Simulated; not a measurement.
Reactions of FGeH₇Si₂ (`[F][GeH2][SiH2][SiH3]`).

Calculated with an electronic-structure code (gas phase, PBE0-D4/def2-TZVP geometries, no zero-point term in ΔE). CCSD(T)/CBS adds triple-zeta CCSD(T) − MP2 to the extrapolated MP2 energy (def2 sets, frozen cores). This one scheme is used for every species. DFT in def2-TZVPP. B3LYP here is the variant with VWN-RPA as its local correlation; programs differ in this. def2 core potentials past Kr. For Br, Cd, Ge, Sn outer-core shells are correlated without core-valence functions, which leaves a few kJ/mol of doubt a bond. Scalar relativity is left out up to krypton. Each species was taken in one conformer, which may not be the lowest.

```
                                                                                    reaction  MP2/CBS(def2) (kJ/mol)  CCSD/CBS(def2) (kJ/mol)  B3LYP-D4 (kJ/mol)  PBE-D4 (kJ/mol)
`[F][GeH2][SiH2][SiH3]` + `[OH][Cd][O][SiH3]` → `[SiH3][O][Cd][O][SiH3]` + `[F][GeH2][SiH3]`                    -101                      -99                -94              -67
                     `[F][GeH2][SiH2][SiH3]` + `O[Si]S` → `[SiH3]O[Si]S` + `[F][GeH2][SiH3]`                     -98                      -95                -92              -65
                     `[F][GeH2][SiH2][SiH3]` + `BNC=C` → `BN(C=C)[SiH2][SiH3]` + `[F][GeH3]`                     -15                       -7                 -3               11
                            `[F][GeH2][SiH2][SiH3]` + HBr → `[F][GeH2][Br]` + `[SiH3][SiH3]`                     -69                      -66                -64              -55
                         `[F][GeH2][SiH2][SiH3]` + `OBCl` → `[SiH3][SiH2]OBCl` + `[F][GeH3]`                     -57                      -56                -54              -33
        `[F][GeH2][SiH2][SiH3]` + `O=[CH][SnH3]` → `O=[C]([SiH3])[SnH3]` + `[F][GeH2][SiH3]`                      19                       23                 19               26
           `[F][GeH2][SiH2][SiH3]` + `CS[SiH2]O` → `O[SiH2]S[SiH2][SiH3]` + `[CH3][GeH2][F]`                    -105                      -96                -87              -81
                               `[F][GeH2][SiH2][SiH3]` + NH₃ → `N[SiH2][SiH3]` + `[F][GeH3]`                     -19                      -17                -15               -1
         `[F][GeH2][SiH2][SiH3]` + `CO[SiH](O)Br` → `CO[SiH](Br)O[SiH3]` + `[F][GeH2][SiH3]`                    -101                      -99                -96              -67
              `[F][GeH2][SiH2][SiH3]` + `[SH][GeH3]` → `[SiH3][SiH2][S][GeH3]` + `[F][GeH3]`                     -53                      -42                -40              -35
```

**Question.** Give the CCSD(T)/CBS values in the same order. (Estimate.)

**Answer.** The calculation gave: -95, -91, -8, -64, -53, 22, -96, -14, -95, -44 kJ/mol.

Largest T1 diagnostic: 0.016, for `O=[C]([SiH3])[SnH3]`.

Wall times of runs on species here (2 to 16 atoms): PBE-D4/def2-TZVPP single point (25 runs), 0.55 to 13 s each on 2 to 4 threads, plus one NVIDIA H100 GPU for 3 of the runs; B3LYP-D4/def2-TZVPP single point (25 runs), 0.55 to 11 s each on 2 to 4 threads, plus one NVIDIA H100 GPU for 3 of the runs; CCSD(T)/def2-TZVPP single point (25 runs), 0.89 s to 16 min each on 2 to 4 threads, plus one NVIDIA H100 GPU for 7 of the runs; PBE0-D4/def2-TZVP vibrational analysis (17 runs), 3.5 s to 3 min each on 2 to 4 threads, plus one NVIDIA H100 GPU for 2 of the runs. They ran on various AMD EPYC, Arm Neoverse and Intel Xeon processors (where recorded). Some hosts and some GPUs were shared, so the times are rough. The program was a development build.
